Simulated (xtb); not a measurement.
Intended: F4Te, singlet, geometry from GFN2-xTB, atoms displaced at random by about 0.06 Å a coordinate, GFN2-xTB (xtb).

xtb was given this input:
```
$ xtb mol.xyz --gfn 2 --chrg 0 --uhf 0 --opt --iterations 3 --json

# file mol.xyz
5

Te    -0.01586967    -0.07279323     0.33566317
F      1.12636168     1.50762165    -0.52564522
F      1.46075636    -0.95153186    -0.47806636
F     -1.08289805    -1.42529643    -0.55570235
F     -1.46487514     0.97772988    -0.56524272
```

What the program printed (banner, timings and long lists left out):

```
          :  Broyden damping             0.4000000          :
          :  net charge                          0          :
          :  unpaired electrons                  0          :
          ...................................................

 iter      E             dE          RMSdq      gap      omega  full diag
   1    -20.3618841 -0.203619E+02  0.155E+01    3.02       0.0  T
   2    -19.0038162  0.135807E+01  0.188E+01   11.34       1.0  T
   3    -21.8187115 -0.281490E+01  0.713E+00    6.17       1.0  T

   *** convergence criteria cannot be satisfied within 3 iterations ***

         #    Occupation            Energy/Eh            Energy/eV
      -------------------------------------------------------------
         1        2.0000           -0.9438142             -25.6825
       ...           ...                  ...                  ...
        11        2.0000           -0.5754636             -15.6592
        12        2.0000           -0.5612999             -15.2737
        13        2.0000           -0.5542864             -15.0829
        14        2.0000           -0.5516161             -15.0102
        15        2.0000           -0.5338863             -14.5278
        16        2.0000           -0.5297434             -14.4151
ERROR STOP

Error termination. Backtrace:
        17        2.0000           -0.5294905             -14.4082 (HOMO)
        18                         -0.3027234              -8.2375 (LUMO)
        19                         -0.2700517              -7.3485
        20                         -0.2438810              -6.6363
        21                          0.0084878               0.2310
        22                          0.0495076               1.3472
       ...                                ...                  ...
        25                          0.6787618              18.4700
      -------------------------------------------------------------
                  HL-Gap            0.2267671 Eh            6.1706 eV
             Fermi-level           -0.4161069 Eh          -11.3228 eV

########################################################################
[ERROR] Program stopped due to fatal error
-3- Single point calculation terminated
-2- xtb_calculator_singlepoint: Electronic structure method terminated
-1- scf: Self consistent charge iterator did not converge
########################################################################

abnormal termination of xtb
```

### Question
Why isn't this the intended calculation, and what should change?

### Answer
--iterations 3 is too few SCF cycles. The run doesn't converge: `-1- scf: Self consistent charge iterator did not converge`. Mend: leave the default.
```diff
-$ xtb mol.xyz --gfn 2 --chrg 0 --uhf 0 --opt --iterations 3 --json
+$ xtb mol.xyz --gfn 2 --chrg 0 --uhf 0 --opt --json
```
The mended run converges to -22.10674 Eh.
